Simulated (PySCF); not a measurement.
How methods differ on the excitation energy of Rn

Rn [Rn] (1S) → Rn [Xe] 4f14 5d10 6s2 6p5 6d1 (high-spin determinant), as a difference of total energies. All numbers are calculated (PySCF 2.14, the spin-free X2C one-electron Hamiltonian (Gaussian nucleus), in aug-cc-pVTZ-DK3 (9s8p6d3f, 84 functions)). Correlated levels: valence: [Xe] 4f14 5d10 frozen. The calculations carry no spin-orbit coupling.

```tsv
method	excitation energy (eV)
UHF	9.778
LDA	10.067
PBE	9.788
PBE0	9.954
r2SCAN	10.006
PBEsol	9.866
BHandHLYP	10.139
MP2 (valence)	10.226
SCS-MP2 (valence)	10.247
```

Question: How much does correlation contribute at MP2 (valence)?

Answer: 10.226 − (9.778) = 0.448 eV, measured against UHF.

A first-order spin-orbit estimate (lowest level to lowest level, LS coupling) adds -0.985 eV.

The promoted electron is Rydberg-like, and one or two diffuse shells describe it only roughly, which tends to raise the upper state.

In the upper state the promoted electron has a positive orbital energy at LDA, PBE, r2SCAN, PBEsol, so the basis confines it.

One determinant can mix LS terms or lose the atom's symmetry, so its energy needn't be that of a pure term.
